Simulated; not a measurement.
The radon ion Rn83+, configuration [He] 2s1 (the NIST ground configuration). Method: non-relativistic Kohn-Sham, TPSS, spin-polarised, spherical densities, point nucleus; open shells are filled with parallel spins first (spin-orbit coupling, left out, can overturn this in heavy ions); meta-GGA in the generalised Kohn-Sham scheme; relativity is left out, which matters for an element this heavy; computed with a radial shooting solver on a logarithmic mesh with Libxc functionals. Some entries of the table are withheld. Estimate them.

| orbital | occ. | eigenvalue (hartree) | <r> (bohr) | <r^2> (bohr^2) |
|---|---|---|---|---|
| 1s up | 1 | -3609.053 | (1) | 0.0004099 |
| 1s down | 1 | -3608.191 | (2) | 0.0004099 |
| 2s up | 1 | -886.0898 | (3) | 0.005843 |

Answer. 
(1) 1s up <r> (bohr): 0.01753
(2) 1s down <r> (bohr): 0.01753
(3) 2s up <r> (bohr): 0.07077

The calculation behind this took 0.06 s (wall time) on one thread (processor not recorded).
